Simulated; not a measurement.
Reactions of C3H7NSe, SMILES `CC(=N)C[SeH]`.

Calculated with an electronic-structure code (gas phase, PBE0-D4/def2-TZVP geometries, no zero-point term in ΔE). CCSD(T)/CBS adds triple-zeta CCSD(T) − MP2 to the extrapolated MP2 energy (def2 sets, frozen cores). This one scheme is used for every species. For Br, Se outer-core shells are correlated without core-valence functions, which leaves a few kJ/mol of doubt a bond. Scalar relativity is left out up to krypton. Each species was taken in one conformer, which may not be the lowest.

Task: Order these by ΔE at CCSD(T)/CBS, lowest first. (An estimate is asked.)
A. `CC(=N)C[SeH]` + `BBCl` → `ClBB[SeH]` + `CC(C)=N`
B. `CC(=N)C[SeH]` + CH₃NH₂ → `CNC[SeH]` + `CC=N`
C. `CC(=N)C[SeH]` + HCl → `CC(=N)CCl` + H₂Se
D. `CC(=N)C[SeH]` + `F[SiH](F)F` → `F[SiH](F)[SeH]` + `CC(=N)CF`
E. `CC(=N)C[SeH]` + `C=CN=C` → `C=C/N=C\[SeH]` + `CC(C)=N`
F. `CC(=N)C[SeH]` + `NC[SiH3]` → `NC([SiH3])[SeH]` + `CC(C)=N`
G. `CC(=N)C[SeH]` + `N[SiH]([SiH3])Br` → `N[SiH]([SeH])Br` + `CC(=N)C[SiH3]`

Result: A (-34.3 kcal/mol), G (-26.5 kcal/mol), E (-4.8 kcal/mol), F (-1.1 kcal/mol), C (+5.1 kcal/mol), B (+11.5 kcal/mol), D (+33.7 kcal/mol).

Largest T1 diagnostic: 0.014, for `ClBB[SeH]`.

Wall-clock times of runs on species here (2 to 14 atoms): PBE0-D4/def2-TZVP relaxation (20 runs), 0.65 to 51 s each; PBE0-D4/def2-TZVP vibrational analysis (15 runs), 1.5 s to 4.8 min each. They ran on 2 to 4 threads of various AMD EPYC, Arm Neoverse and Intel Xeon processors (where recorded). Some hosts were shared, so the times are rough. The program was a development build.
